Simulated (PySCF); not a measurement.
PySCF was given this input:
```python
from pyscf import gto, scf, mp

mol = gto.M(
    atom='''
C    -1.728995    0.636489   -0.054494
C    -0.576655    0.187998    0.185136
C     0.669524   -0.300407    0.472681
C     1.591701   -0.520324   -0.499252
H    -2.595569    0.016892   -0.270787
H    -1.984917    1.692840   -0.070609
H     0.893417   -0.506518    1.515307
H     1.381736   -0.319412   -1.540836
H     2.571881   -0.906340   -0.257496
''',
    basis='sto-3g',
    charge=1,
    spin=0,
    verbose=4,
)

mf = scf.RHF(mol)
mf.kernel()

pt = mp.MP2(mf)
pt.kernel()
print('E(MP2) = %.10f' % pt.e_tot)
```

Task: Give the SCF-reference HOMO-LUMO gap at the level MP2/STO-3G (PySCF).

Result: 13.00 eV

Task: Predict the nuclear repulsion energy from MP2/STO-3G.

Result: 97.1408 Eh

Task: Estimate the SCF-reference HOMO energy that MP2/STO-3G returns for this input.

Result: -16.83 eV

Task: What number of basis functions does MP2/STO-3G give?

Result: 25

Task: Estimate the MP2 correlation energy that MP2/STO-3G returns for this input.

Result: -0.2281 Eh
